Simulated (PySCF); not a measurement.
```xyz
18

Al     1.4268    -0.4303     0.1341
O      1.7990     0.9481    -0.9278
O      1.2846    -1.8987    -0.8735
O      2.5979    -0.7397     1.4064
O     -0.1724    -0.0178     0.7977
Si    -1.6218    -0.4443     0.1530
O     -2.2894     0.8755    -0.6114
O     -1.4397    -1.7624    -0.8250
O     -2.7604    -0.8603     1.3120
H      2.5634     0.8675    -1.5050
H      1.5330    -2.6963    -0.3923
H      2.3808    -0.3080     2.2390
H     -1.6256     1.5934    -0.7273
H     -0.4812    -1.9386    -0.9919
H     -3.3601    -0.1158     1.4366
O     -0.1882     2.6384    -0.3386
H     -0.2319     2.1047     0.4742
H      0.5766     2.1782    -0.7675
```

Charge -1, multiplicity 1.

**Question.** Give the Mulliken and meta-Löwdin atomic charges from PySCF with CAM-B3LYP-D3(BJ)/def2-SVPD // B3LYP-D3(BJ)/def2-SVP.

**Answer.** 
| atom | Mulliken (e) | meta-Löwdin (e) |
|---|---|---|
| Al1 | 1.30 | 1.20 |
| O2 | -0.34 | -0.81 |
| O3 | -0.83 | -0.81 |
| O4 | -0.74 | -0.83 |
| O5 | -1.28 | -0.90 |
| Si6 | 2.29 | 1.57 |
| O7 | -0.68 | -0.80 |
| O8 | -0.78 | -0.79 |
| O9 | -0.69 | -0.77 |
| H10 | -0.06 | 0.32 |
| H11 | 0.17 | 0.32 |
| H12 | 0.10 | 0.31 |
| H13 | 0.21 | 0.33 |
| H14 | 0.22 | 0.34 |
| H15 | 0.16 | 0.33 |
| O16 | -0.38 | -0.69 |
| H17 | 0.16 | 0.33 |
| H18 | 0.18 | 0.34 |
